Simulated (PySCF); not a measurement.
Radial density of Ac⁵⁰⁺ (actinium, charge +50)

BLYP, [Kr] 4d3, high-spin 4F determinant. All numbers are calculated (PySCF 2.14, the spin-free X2C one-electron Hamiltonian (Gaussian nucleus), in an uncontracted even-tempered set (18 s from 6.4 bohr⁻², ratio 2.5; 14 p from 8.3 bohr⁻², ratio 2.5; 8 d from 8.3 bohr⁻², ratio 2.5; 4 f from 35 bohr⁻², ratio 2.7; 3 g from 53 bohr⁻², ratio 2.7)).

```
r (bohr)  4πr²ρ (e/bohr)  4πr²(ρα − ρβ)
  0.0135           119.3         0.0069
  0.0226           119.3         0.0996
  0.0381           168.4         0.8299
  0.0640           140.8         3.6475
   0.108           150.2         4.4117
   0.181           92.35         0.4335
   0.305           53.93        12.5126
   0.512           8.255         2.2846
   0.862         0.02389         0.0097
```

Densities and radii are taken from the X2C orbitals without a picture-change correction, which distorts them close to the nucleus.

Spin-orbit coupling is strong in this species (close to jj coupling), so the high-spin LS determinant is a model state, not a physical level.
